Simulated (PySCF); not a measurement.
In(H)2(Cl)(OMe2) (C2H8ClInO), SMILES O(C)C.[Cl][InH2] (of its parts, which are bonded in the computed structure), neutral, multiplicity 1.

Geometry optimised at PBE-D3(BJ)/def2-SVP. The def2 effective core potentials stand for the cores of In; spin–orbit coupling is left out.

Two levels are set side by side: TDDFT-PBE/def2-SVPD (PySCF) and TDDFT-LC-ωPBE/def2-SVPD (PySCF). Vertical, same geometry. The lowest singlet is HOMO→LUMO 96 % with PBE and HOMO→LUMO 66 %, HOMO→LUMO+1 15 % with the other functional; states are paired by order. Differences are taken from unrounded values.

| quantity | TDDFT-PBE |
|---|---|
| lowest singlet excitation (eV) | 5.12 |
| lowest triplet excitation (TDA) (eV) | 4.91 |

Task: These are the TDDFT-PBE values. What does TDDFT-LC-ωPBE give? (An estimate is asked for; the answer gives what the named calculation found.)

Result: 
```json
[
 {"quantity": "lowest singlet excitation (eV)", "TDDFT-LC-ωPBE": "6.66", "TDDFT-PBE minus TDDFT-LC-ωPBE": "-1.54"},
 {"quantity": "lowest triplet excitation (TDA) (eV)", "TDDFT-LC-ωPBE": "5.97", "TDDFT-PBE minus TDDFT-LC-ωPBE": "-1.07"}
]
```

A lower first singlet is the usual sign of a functional without exact exchange. Differences between two approximate levels are no errors against the true value.

Rough cost on one machine, each run with all the roots and properties that it gave: TDDFT-LC-ωPBE against TDDFT-PBE about 7 times.
